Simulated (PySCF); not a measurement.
Computed with B3LYP-D3(BJ)/def2-TZVP // BP86-D3(BJ)/def2-SVP (PySCF 2.14.0). Gas-phase values, no solvent. One relaxed conformer stands for a flexible species; it need not be the lowest. B3LYP has the VWN-RPA correlation part, as in Gaussian. 

Reference species: [Mo(OH)5(CH3)] (neutral, multiplicity 1).

```yaml
LUMO: -3.30 eV
coordination_number: 6
mean_distance_from_the_central_atom_to_its_bonded_neighbours: 1.970 Å
```

Changed species: [Mo(OH)3(CH3)3] (3 of 6 OH replaced by CH3; the reference has 1 of 6 OH replaced by CH3).

Question: Predict the effect on the LUMO, coordination number and mean distance from the central atom to its bonded neighbours.

Answer: the LUMO rises by 0.41 eV, to -2.89 eV; the coordination number hardly moves; the mean distance from the central atom to its bonded neighbours rises by 0.077 Å, to 2.047 Å.
